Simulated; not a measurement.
The numbers below are computed, except where a source is named.
Question: The mean radii <r> (bohr) of the occupied orbitals of an atom or ion are listed with their occupations. Level of theory: scalar-relativistic Kohn-Sham, PBE, spin-polarised, spherical densities, finite nucleus; Fermi nuclear charge, rms radius of each element as measured or else 0.836 A^(1/3) + 0.57 fm (a radial shooting solver on a logarithmic mesh with Libxc functionals).

| orbital | occ. | <r> |
|---|---|---|
| 1s down | 1 | 0.009982 |
| 1s up | 1 | 0.009982 |
| 2s up | 1 | 0.04190 |
| 2s down | 1 | 0.04190 |
| 2p up | 3 | 0.04205 |
| 2p down | 3 | 0.04205 |
| 3s up | 1 | 0.1093 |
| 3s down | 1 | 0.1093 |
| 3p up | 3 | 0.1187 |
| 3p down | 3 | 0.1187 |
| 3d up | 5 | 0.1095 |
| 3d down | 5 | 0.1095 |
| 4s up | 1 | 0.2332 |
| 4s down | 1 | 0.2332 |
| 4p up | 3 | 0.2612 |
| 4p down | 3 | 0.2612 |
| 4d up | 5 | 0.2697 |
| 4d down | 5 | 0.2697 |
| 4f up | 7 | 0.2564 |
| 4f down | 7 | 0.2564 |
| 5s up | 1 | 0.4614 |
| 5s down | 1 | 0.4614 |
| 5p up | 3 | 0.5331 |
| 5p down | 3 | 0.5331 |
| 5d up | 5 | 0.6027 |
| 5d down | 5 | 0.6026 |
| 6s up | 1 | 0.9506 |
| 6s down | 1 | 0.9497 |
| 5f up | 7 | 0.7299 |
| 5f down | 7 | 0.7292 |
| 6p up | 3 | 1.196 |
| 6p down | 3 | 1.195 |
| 7s up | 1 | 2.521 |
| 7s down | 1 | 2.545 |
| 6d up | 5 | 1.815 |
| 6d down | 4 | 1.827 |

Name the element and its charge. Open shells, if any, are filled with parallel spins first.

Answer: Z = 111, roentgenium, charge 0: Rg in [Rn] 5f14 6d9 7s2. The 1s radius gives Z: for a bare nucleus <r> = (2 gamma + 1)/(2Z) with gamma = sqrt(1 - (Z/c)^2), 0.009788 bohr for Z = 111, and screening makes it slightly larger (0.009982 here). The occupations add up to 111, and the charge is Z minus that.

The run behind this took 0.4 s (wall time) on one thread (processor not recorded).
